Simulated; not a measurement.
Species: Ga₂, charge 0, multiplicity 3. 
Structure (B3LYP-D3(BJ)/def2-TZVP minimum search):
SMILES: [Ga][Ga]
```xyz
2

Ga     0.0000     0.0000    -1.3696
Ga     0.0000     0.0000     1.3696
```
Charge 0, spin multiplicity 3.

Parts of the frozen-core correlation energy in cc-pVDZ (hartree). Frozen orbitals: 28; correlated occupied orbitals by spin: 4 and 2; virtual: 22 and 24.

```tsv
term	value
reference (HF)	-3846.41047
MP2 opposite-spin	-0.06014
MP2 same-spin	-0.01288
CCSD correlation	-0.10055
(T)	-0.00350
CCSDT minus CCSD(T)	-0.00122
CCSDT(Q) minus CCSD(T)	-0.00139
T1 diagnostic	0.019
largest doubles amplitude	0.090
<S^2> of the reference	2.029
```
